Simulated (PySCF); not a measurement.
Mean harmonic wavenumber (cm⁻¹) of eight silicon and germanium compounds: PBE-D3(BJ) beside B3LYP-D3(BJ), computed with PySCF for isolated molecules in the bases named; differences from unrounded values. The eight are the first of their class met in an unordered collection, after screening for sound electronic states; none was chosen by its value. Each level has its own optimised geometry.

```csv
molecule,basis,B3LYP-D3(BJ),PBE-D3(BJ),difference
"C2H10FNSi2, SMILES FC[SiH2]NC[SiH3]",def2-SVP,1211,1174,-36
"C₃H₅NOSi, SMILES O[Si@@H]1C=CC=N1",def2-SVP,1250,1214,-37
"C3H10FNSi, SMILES CN(C)C[SiH2]F",def2-SVP,1358,1319,-39
"C3H6GeO, SMILES O=C1[CH2][GeH2][CH2]1",def2-SVP,1261,1227,-34
"C2H8O2Si2, SMILES C=C[Si@H](O)[SiH2]O",def2-SVP,1182,(withheld),(withheld)
"B(OH)2(OSiH3) (BH5O3Si), SMILES OB(O)O[SiH3]",def2-SVP,1173,(withheld),(withheld)
"Si(Br)2(OH)2 (Br2H2O2Si), SMILES O[Si](O)(Br)Br",def2-SVP,900,(withheld),(withheld)
"C3H9NSi2, SMILES CC1=C[SiH2]N[SiH2]1",def2-SVP,1245,1207,-37
```

Task: Fill in the missing entries. (The exact figures need the calculation; the answer reports its results.)

Result: 
- Si(Br)2(OH)2 (Br2H2O2Si), SMILES O[Si](O)(Br)Br, PBE-D3(BJ): 877
- Si(Br)2(OH)2 (Br2H2O2Si), SMILES O[Si](O)(Br)Br, difference: -22
- B(OH)2(OSiH3) (BH5O3Si), SMILES OB(O)O[SiH3], PBE-D3(BJ): 1138
- B(OH)2(OSiH3) (BH5O3Si), SMILES OB(O)O[SiH3], difference: -35
- C2H8O2Si2, SMILES C=C[Si@H](O)[SiH2]O, PBE-D3(BJ): 1147
- C2H8O2Si2, SMILES C=C[Si@H](O)[SiH2]O, difference: -35

PBE-D3(BJ) lies below B3LYP-D3(BJ) in 8 and above it in 0 of the eight; the mean signed difference is -34 and the largest -39 cm⁻¹.
